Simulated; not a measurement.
Os IV, 73 electrons, occupied as [Xe] 4f14 5d5.

Calculated with a radial shooting solver on a logarithmic mesh with Libxc functionals: scalar-relativistic Kohn-Sham, MS2 meta-GGA, spin-polarised, spherical densities, finite nucleus; open shells are filled with parallel spins first (spin-orbit coupling, left out, can overturn this in heavy ions); meta-GGA in the generalised Kohn-Sham scheme; Fermi nuclear charge, rms radius 5.4126 fm.

Energy parts (eV):
part                       energy
total                  -469352.06
kinetic                 520047.97
electron-nucleus      -1160886.19
Hartree                 180638.52
exchange-correlation     -9152.36

Orbitals (lengths in bohr, moments of r in powers of bohr):
orbital  occ.  eigenvalue (eV)       <r^4>      <r>
1s up       1        -73929.76   5.121e-07  0.01773
1s down     1        -73929.76   5.121e-07  0.01773
2s up       1        -12910.71  0.00007614  0.07486
2s down     1        -12910.48  0.00007614  0.07486
2p up       3        -11241.46  0.00006065  0.06728
2p down     3        -11241.25  0.00006065  0.06728
3s down     1        -3033.287    0.002772   0.1937
3s up       1        -3033.264    0.002773   0.1937
3p up       3        -2541.488    0.003015   0.1945
3p down     3        -2541.452    0.003014   0.1944
3d up       5        -1992.936    0.002330   0.1763
3d down     5        -1992.734    0.002330   0.1763
4s up       1        -667.2769     0.06379   0.4315
4s down     1        -666.8649     0.06380   0.4316
4p up       3        -505.6505     0.08513   0.4590
4p down     3        -505.2880     0.08505   0.4590
4d up       5        -304.8838      0.1226   0.4889
4d down     5        -304.4909      0.1220   0.4886
5s up       1        -123.5278       1.907    1.011
5s down     1        -120.5964       1.834    1.001
5p up       3         -82.9764       3.520    1.165
4f up       7         -82.7311      0.3279   0.5581
4f down     7         -82.1193      0.3093   0.5539
5p down     3         -79.2664       3.402    1.154
5d up       5         -36.5343       14.20    1.595
5d down     0         -32.2208       15.27    1.607

The highest occupied level is 5d up at -36.534 eV. Summed over all electrons, <r^2> = 36.74 bohr^2, which gives a Langevin (diamagnetic) susceptibility term of -29.1 x 10^-6 cm^3/mol. The spin density at the nucleus is -31.31 e/bohr^3 (1s -0.43, 2s -3.95, 3s -0.19, 4s 4.97, 5s -31.72). The electron density at the nucleus is 1.788e+06 e/bohr^3 (large components only). Spin moment in Bohr magnetons: 5. The density falls to 0.001 e/bohr^3 at r = 3.36 bohr. For comparison, the ionisation energy in NIST's Atomic Spectra Database is 41 eV (theoretical). In exact Kohn-Sham theory the highest level is minus the ionisation energy, but local and semilocal functionals leave it too shallow, through self-interaction and a potential that decays too fast; potentials with the right tail come closer.

The run behind this took 0.3 s on one thread (processor not recorded).
